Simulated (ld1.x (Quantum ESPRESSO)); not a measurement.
Scattering properties, RRKJ potential for O (Z = 8)

oxygen, norm-conserving RRKJ (Kleinman–Bylander form), made with ld1.x (Quantum ESPRESSO) 7.5 (PBE, scalar-relativistic). Core [He], reference 2s2 2p4. Waves: 2p (bound): rc 1.35 bohr; 2s (bound): rc 0.90 bohr. Local part: the s channel. Core correction: Bessel-smoothed model core inside 0.75 bohr. rho0 = 0.01.

The phase is arctan(r·u′/u) with u = r·R(r), unwrapped; energies in Ry, scanned from -4 to 5 Ry. A pole is an energy at which the radial function vanishes at the test radius. The pseudo phase is shifted by a multiple of π to meet the all-electron one at the reference energy, and phase errors are pseudo minus all-electron; the curves can meet again beyond the range given. Levels narrower than the energy grid can be missing from the lists of poles.

```csv
channel,radius (bohr),reference energy (Ry),"poles, all-electron","poles, pseudo",unbroken range about the reference energy with phases within 0.05 rad,phase error 1 Ry above the reference energy (rad)
s,1.50,-1.76,0.14,0.13,the whole range,-0.000
p,1.50,-0.66,1.00,1.03,below 4.8,+0.002
```

Phases in the s channel:

```json
{"E (Ry)": "-4.00", "all-electron": "1.013", "pseudo": "1.012"}
{"E (Ry)": "-3.52", "all-electron": "0.882", "pseudo": "0.881"}
{"E (Ry)": "-3.04", "all-electron": "0.641", "pseudo": "0.640"}
{"E (Ry)": "-2.56", "all-electron": "0.151", "pseudo": "0.150"}
{"E (Ry)": "-2.08", "all-electron": "-0.572", "pseudo": "-0.572"}
{"E (Ry)": "-1.60", "all-electron": "-1.066", "pseudo": "-1.066"}
{"E (Ry)": "-1.12", "all-electron": "-1.311", "pseudo": "-1.311"}
{"E (Ry)": "-0.64", "all-electron": "-1.446", "pseudo": "-1.446"}
{"E (Ry)": "-0.16", "all-electron": "-1.531", "pseudo": "-1.532"}
{"E (Ry)": "0.32", "all-electron": "-1.591", "pseudo": "-1.592"}
{"E (Ry)": "0.80", "all-electron": "-1.639", "pseudo": "-1.640"}
{"E (Ry)": "1.28", "all-electron": "-1.678", "pseudo": "-1.680"}
{"E (Ry)": "1.76", "all-electron": "-1.714", "pseudo": "-1.716"}
{"E (Ry)": "2.24", "all-electron": "-1.747", "pseudo": "-1.750"}
{"E (Ry)": "2.72", "all-electron": "-1.781", "pseudo": "-1.785"}
{"E (Ry)": "3.20", "all-electron": "-1.816", "pseudo": "-1.821"}
{"E (Ry)": "3.68", "all-electron": "-1.854", "pseudo": "-1.861"}
{"E (Ry)": "4.16", "all-electron": "-1.898", "pseudo": "-1.908"}
{"E (Ry)": "4.64", "all-electron": "-1.950", "pseudo": "-1.964"}
```

Timing: the calculation behind this needed 0.62 s (wall time) on one thread (processor not recorded).
